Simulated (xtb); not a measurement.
Someone meant to run GFN2-xTB with ALPB(water) (xtb 6.7.1) on C$_{3}$H$_{10}$N, charge +1, singlet, at a GFN2-xTB geometry.

Input for xtb:
```
$ xtb mol.xyz --gfn 2 --chrg 1 --uhf 0 --alpb water --json

# file mol.xyz
14

Nn    -0.00145735   -0.00078979    0.34907080
C    -0.00683148    1.40360564   -0.09889597
C     1.21940542   -0.69518278   -0.09852509
C    -1.21129590   -0.70773025   -0.10870151
H    -0.00247043    1.44135056   -1.18709760
H     0.87339726    1.92496286    0.27271406
H    -0.89547623    1.91583180    0.26530846
H     1.25459564   -0.71020410   -1.18671739
H     1.22922597   -1.72074149    0.26595109
H     2.10574056   -0.18427709    0.27308679
H    -1.23721663   -0.72306702   -1.19714967
H    -2.10593863   -0.20601809    0.25545409
H    -1.21357974   -1.73335144    0.25572399
H    -0.00574458   -0.00311317    1.37596602
```

Output, abridged:

```
########################################################################
[ERROR] Program stopped due to fatal error
-2- reading geometry input 'mol.xyz' failed
-1- Error: Cannot map symbol to atomic number
 --> mol.xyz:3:1-2
  |
3 | Nn    -0.00145735   -0.00078979    0.34907080
  | ^^ unknown element
  |
########################################################################
```

**Question.** Diagnose this run.

**Answer.** The element symbol of atom 1 was typed as Nn. The program stops before any SCF cycle: `-1- Error: Cannot map symbol to atomic number`. Mend: type N.
```diff
-Nn    -0.00145735   -0.00078979    0.34907080
+N     -0.00145735    -0.00078979     0.34907080
```
The mended run converges to -14.11425 Eh.
